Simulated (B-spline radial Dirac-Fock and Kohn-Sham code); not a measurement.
## Form factor and incoherent scattering function of Pu

System: atomic plutonium, configuration 1s2 2s2 2p6 3s2 3p6 3d10 4s2 4p6 4d10 4f14 5s2 5p6 5d10 5f8 6s2 6p6 (not the ground configuration).

These are calculated numbers from a radial B-spline solver; the model is relativistic Hartree-Fock (Dirac-Fock) wave functions, averaged over the configuration. f₀ is the Fourier transform of the spherical electron density, S the Waller-Hartree incoherent function, and s = sin θ/λ. The electron scattering factor follows from the Mott-Bethe formula f_e = 0.023934 Å⁻¹·(Z − f₀)/s².

```tsv
s (Å⁻¹)	f₀	S	f_e (Å)
0	94.000	0.000	–
0.05	92.268	2.415	16.578
0.1	88.771	6.036	12.515
0.15	84.306	9.487	10.311
0.2	79.470	12.509	8.694
0.25	74.720	15.279	7.383
0.3	70.307	17.954	6.301
0.35	66.313	20.532	5.409
0.4	62.723	22.959	4.679
0.45	59.482	25.220	4.080
0.5	56.529	27.341	3.587
0.6	51.303	31.285	2.839
0.7	46.794	34.930	2.306
0.8	42.877	38.309	1.912
0.9	39.463	41.440	1.611
1	36.465	44.321	1.377
1.1	33.796	46.931	1.191
1.2	31.383	49.261	1.041
1.4	27.144	53.188	0.816
1.6	23.566	56.456	0.659
1.8	20.627	59.357	0.542
2	18.313	62.023	0.453
2.5	14.678	67.895	0.304
3	12.588	72.607	0.217
3.5	10.838	76.149	0.162
4	9.188	78.795	0.127
5	6.651	82.539	0.084
6	5.299	85.135	0.059
```

f₀ starts at the number of electrons, 94, and has fallen to half at s ≈ 0.70 Å⁻¹. The sum of ⟨r²⟩ over the electrons is 123.4 bohr². It fixes the forward electron scattering factor, f_e(0) = (a₀/3)Σ⟨r²⟩ = 21.759 Å.
